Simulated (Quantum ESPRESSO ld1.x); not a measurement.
Results of a calculation; reference values are marked as such.
The americium ion Am50+, configuration [Kr] 4d9.

Code: ld1.x of Quantum ESPRESSO 7.5. Model: scalar-relativistic Kohn-Sham, LDA (Slater exchange, VWN5 correlation), spin-polarised, spherical densities, point nucleus; open shells are filled with parallel spins first.

Energy parts (eV):
| part | energy |
|---|---|
| total | -779583.9 |
| kinetic | 940251.5 |
| electron-nucleus | -1874208.5 |
| Hartree | 164793.7 |
| exchange-correlation | -10420.7 |

Orbitals (lengths in bohr, moments of r in powers of bohr; <r^-3> diverges for s and p1/2):
orbital,occ.,eigenvalue (eV),<r^2>,<r>,<1/r>,<r^-3>
1s up,1,-128020,0.0002383,0.01299,130.6,-
1s down,1,-128020,0.0002383,0.01299,130.6,-
2s up,1,-26221.8,0.003547,0.05454,30.77,-
2s down,1,-26220.3,0.003547,0.05454,30.77,-
2p up,3,-21955.4,0.003232,0.05132,25.16,54520
2p down,3,-21954.1,0.003232,0.05132,25.16,54530
3s up,1,-8474.68,0.02242,0.1399,11.39,-
3s down,1,-8473.72,0.02241,0.1399,11.39,-
3p up,3,-7294.07,0.02421,0.1445,9.830,13660
3p down,3,-7293.04,0.02421,0.1445,9.831,13660
3d up,5,-6341.88,0.02009,0.1314,9.078,1472
3d down,5,-6340.56,0.02009,0.1314,9.079,1472
4s up,1,-3741.97,0.09182,0.2856,5.348,-
4s down,1,-3739.02,0.09183,0.2856,5.347,-
4p up,3,-3320.38,0.1034,0.3022,4.752,4421
4p down,3,-3317.50,0.1035,0.3023,4.751,4419
4d up,5,-2945.36,0.1044,0.3020,4.400,466.5
4d down,4,-2942.45,0.1044,0.3020,4.399,466.4

The highest occupied level is 4d down at -2942.5 eV. Spin moment in Bohr magnetons: 1.

Cost: the run behind this took 0.79 s of wall time on one thread (processor not recorded).
